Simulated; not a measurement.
`N#[C][GeH]([Cl])[Cl]` + H–F → `N#[C][GeH]([F])[Cl]` + HCl at 298.15 K and 1 bar (ligand exchange at a Ge–Cl bond).

Calculated with an electronic-structure code (gas phase, PBE0-D4/def2-TZVP geometries, no zero-point term in ΔE). CBS: MP2 limit from def2 TZ/QZ plus the TZ coupled-cluster correction, frozen cores. This one scheme is used for every species. For Ge outer-core shells are correlated without core-valence functions, which leaves a few kJ/mol of doubt a bond. Scalar relativity is left out up to krypton.

| species | CCSD(T)/CBS energy (Eh) | H − E (kJ/mol) | S (J/(mol·K)) |
| --- | --- | --- | --- |
| `N#[C][GeH]([Cl])[Cl]` | -3089.08561 | 70.3 | 353.5 |
| H–F | -100.39570 | 33.5 | 173.6 |
| `N#[C][GeH]([F])[Cl]` | -2729.09452 | 72.0 | 342.2 |
| HCl | -460.38127 | 26.6 | 186.8 |

H − E and S are ideal-gas, rigid-rotor, harmonic terms from PBE0-D4/def2-TZVP, for one conformer and one mirror image of each species. 1 Eh = 2625.50 kJ/mol, R = 8.31446 J/(mol·K).

Q: By hand: ΔE, ΔH, ΔS and ΔG.

A: ΔE = (-2729.09452) + (-460.38127) − (-3089.08561) − (-100.39570) = 0.00552 Eh = 14.5 kJ/mol. Δ(H − E) = 72.0 + 26.6 − 70.3 − 33.5 = -5.2, so ΔH = 9.3 kJ/mol. ΔS = 342.2 + 186.8 − 353.5 − 173.6 = 1.9 J/(mol·K). ΔG = 9.3 − 298.15 × (1.9)/1000 = 8.7 kJ/mol.

Q: By hand: the equilibrium constant, and the temperature at which ΔG would vanish if ΔH and ΔS stayed fixed.

A: log₁₀ K = −ΔG/(RT ln 10) = -1.5. ΔG = 0 at ΔH/ΔS = 4895 K, far beyond where these terms or the molecules hold.

The number of gas molecules stays the same, so ΔS is small and ΔH decides. A doubt of 5 kJ/mol in ΔE shifts log₁₀ K by 0.9 here. Other conformers and mirror images would add mixing entropy, several J/(mol·K) or more a flexible species. These are equilibria of isolated gas molecules and say nothing of rates. Largest T1 diagnostic: 0.012 (customary marks: 0.02 for closed shells, 0.045 for open ones).

Wall-clock times of runs on species here (2 to 6 atoms): PBE0-D4/def2-TZVP relaxation (4 runs), 0.65 to 21 s each; PBE0-D4/def2-TZVP vibrational analysis (4 runs), 1.2 to 75 s each. They ran on 2 to 4 threads of AMD EPYC 9R45 or Arm Neoverse V1 (where recorded). Some hosts were shared, and the program was a development build.
